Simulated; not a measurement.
The numbers below are computed, except where a source is named.
Problem. Ionisation ladder of radon, from Rn44+ to Rn65+. Each ion is in the ground configuration listed by NIST, and IE = E(next ion) - E(this ion). Code: a radial shooting solver on a logarithmic mesh with Libxc functionals. Model: scalar-relativistic Kohn-Sham, PBE, spin-polarised, spherical densities, finite nucleus; open shells are filled with parallel spins first (spin-orbit coupling, left out, can overturn this in heavy ions); Fermi nuclear charge, rms radius 5.6915 fm.

| species | configuration | IE, Delta-SCF (eV) | -e(HOMO) (eV) | HOMO | <r> HOMO (bohr) |
|---|---|---|---|---|---|
| Rn44+ | [Kr] 4d6 | 2304.9 | 2274.2 | 4d down | 0.344 |
| Rn45+ | [Kr] 4d5 | 2386.5 | 2354.9 | 4d up | 0.341 |
| Rn46+ | [Kr] 4d4 | 2453.0 | 2421.2 | 4d up | 0.339 |
| Rn47+ | [Kr] 4d3 | 2519.8 | 2487.9 | 4d up | 0.337 |
| Rn48+ | [Kr] 4d2 | 2587.0 | 2554.9 | 4d up | 0.335 |
| Rn49+ | [Kr] 4d1 | 2654.4 | 2622.2 | 4d up | 0.333 |
| Rn50+ | [Kr] | ? | 2974.6 | 4p | 0.335 |
| Rn51+ | [Ar] 3d10 4s2 4p5 | 3071.7 | 3040.9 | 4p down | 0.333 |
| Rn52+ | [Ar] 3d10 4s2 4p4 | 3137.0 | 3106.6 | 4p down | 0.332 |
| Rn53+ | [Ar] 3d10 4s2 4p3 | 3221.7 | 3189.9 | 4p up | 0.330 |
| Rn54+ | [Ar] 3d10 4s2 4p2 | 3289.1 | 3257.6 | 4p up | 0.329 |
| Rn55+ | [Ar] 3d10 4s2 4p1 | 3355.8 | 3324.6 | 4p up | 0.327 |
| Rn56+ | [Ar] 3d10 4s2 | 3718.3 | 3685.8 | 4s | 0.315 |
| Rn57+ | [Ar] 3d10 4s1 | ? | 3762.2 | 4s up | 0.314 |
| Rn58+ | [Ar] 3d10 | 6227.8 | 6154.5 | 3d | 0.146 |
| Rn59+ | [Ar] 3d9 | 6382.6 | 6308.8 | 3d down | 0.145 |
| Rn60+ | [Ar] 3d8 | 6538.3 | 6464.1 | 3d down | 0.144 |
| Rn61+ | [Ar] 3d7 | 6694.8 | 6620.2 | 3d down | 0.143 |
| Rn62+ | [Ar] 3d6 | ? | 6777.0 | 3d down | 0.142 |
| Rn63+ | [Ar] 3d5 | 7054.6 | 6977.2 | 3d up | 0.141 |
| Rn64+ | [Ar] 3d4 | ? | 7139.6 | 3d up | 0.140 |
| Rn65+ | [Ar] 3d3 | 7381.2 | 7303.0 | 3d up | 0.139 |

Estimate the withheld Delta-SCF values.

Solution. Rn50+: 3005.6 eV (NIST 2944); Rn57+: 3795.0 eV (NIST 3777); Rn62+: 6851.7 eV (NIST 6807); Rn64+: 7217.5 eV (NIST 7283).

Run times: 23 timed runs behind this took 0.11 to 0.18 s of wall time each (median 0.16 s), on one thread (processor not recorded).
